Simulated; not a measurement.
The numbers below are computed, except where a source is named.
Species: neutral ytterbium. Configuration: [Xe] 4f14 6s1.75 5f0.25 (fractional occupations, a model configuration). Code: a radial shooting solver on a logarithmic mesh with Libxc functionals. Model: scalar-relativistic Kohn-Sham, exchange-only LDA, spin-unpolarised, spherical densities, point nucleus.

Normalised radial functions P(r) = r R(r), r in bohr:

r	4d	5s	5p
0.00612	0.0019	0.1619	0.0258
0.009057	0.0054	0.1698	0.0475
0.0133	0.0148	0.1436	0.0828
0.01968	0.0400	0.0606	0.1352
0.02912	0.1014	-0.0830	0.1944
0.04276	0.2304	-0.2300	0.2224
0.06328	0.4634	-0.2483	0.1505
0.09365	0.7502	-0.0031	-0.0666
0.1375	0.8425	0.3370	-0.2938
0.2035	0.3588	0.2610	-0.2112
0.3011	-0.6927	-0.3475	0.2563
0.4457	-1.4522	-0.4973	0.4536
0.6543	-1.2339	0.3182	-0.0987
0.9683	-0.5420	1.0393	-0.8074
1.433	-0.1174	0.8487	-0.9006
2.104	-0.0111	0.3269	-0.5141
3.114	-0.0003	0.0549	-0.1554
4.608	0.0000	0.0032	-0.0218
6.765	0.0000	0.0000	-0.0011
10.01	0.0000	0.0000	0.0000
14.82	0.0000	0.0000	0.0000
21.93	0.0000	0.0000	0.0000
32.19	0.0000	0.0000	0.0000
47.65	0.0000	0.0000	0.0000
70.51	0.0000	0.0000	0.0000
103.5	0.0000	0.0000	0.0000
153.2	0.0000	0.0000	0.0000

4d: eigenvalue -177.80 eV, 1 radial node at r = 0.236 bohr, <r> = 0.560 bohr, 90 % of the charge inside 0.843 bohr. 5s: eigenvalue -55.224 eV, 4 radial nodes at r = 0.0236, 0.0940, 0.245, 0.579 bohr, <r> = 1.21 bohr, 90 % of the charge inside 1.75 bohr. 5p: eigenvalue -27.749 eV, 3 radial nodes at r = 0.0847, 0.247, 0.623 bohr, <r> = 1.45 bohr, 90 % of the charge inside 2.16 bohr.

Cost: the calculation behind this needed 0.45 s of wall time on one thread of Arm Neoverse N1. The host was shared, so the time is rough.
